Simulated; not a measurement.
`C[C@H]1[SiH2][C@@H]1Cl`. Total charge 0; spin multiplicity 1.

Cartesian coordinates in Å:
```
C -1.399 -0.734 -0.208
C 0.080 -0.455 -0.268
Si 0.879 1.193 -0.603
C 0.748 0.188 0.951
Cl 2.107 -0.653 1.692
H -1.793 -0.974 -1.198
H -1.956 0.129 0.164
H -1.613 -1.578 0.456
H 0.673 -1.277 -0.665
H 2.166 1.221 -1.323
H 0.054 2.417 -0.712
H 0.053 0.524 1.715
```

(1) List the harmonic frequencies (cm⁻¹, unscaled) at PBE0-D4/def2-TZVP. (Estimate.)

(2) Is this a minimum?

(3) Give the ideal-gas thermochemistry at 298.15 K and 1 bar (rigid rotor, harmonic oscillator; point group C1, symmetry number 1).

(4) And at 400, 500, 600, 800 and 1000 K?

Answers

(1) The calculation gave: 115, 205, 227, 290, 304, 500, 554, 617, 652, 693, 784, 891, 948, 951, 965, 1096, 1116, 1142, 1237, 1343, 1405, 1484, 1490, 2254, 2287, 3037, 3103, 3120, 3136, 3159.

(2) Yes, all 30 modes are real.

(3) Zero-point energy 233.9 kJ/mol; H(298) − E = 253.8 kJ/mol; entropy 337.8 J/(mol·K), of which translation 167.1, rotation 114.9, vibration 55.7; G(298) − E = 153.1 kJ/mol.

(4) 
```tsv
T (K)	H − E (kJ/mol)	S (J/mol/K)	G − E (kJ/mol)
400	266.2	373.3	116.9
500	280.8	405.6	77.9
600	297.2	435.5	35.9
800	334.4	488.9	-56.7
1000	376.0	535.3	-159.2
```

Wall times of runs on this molecule (12 atoms): PBE0-D4/def2-TZVP relaxation, 41 s; PBE0-D4/def2-TZVP vibrational analysis, 11 min. They ran on 4 threads (processor not recorded). The program was a development build.
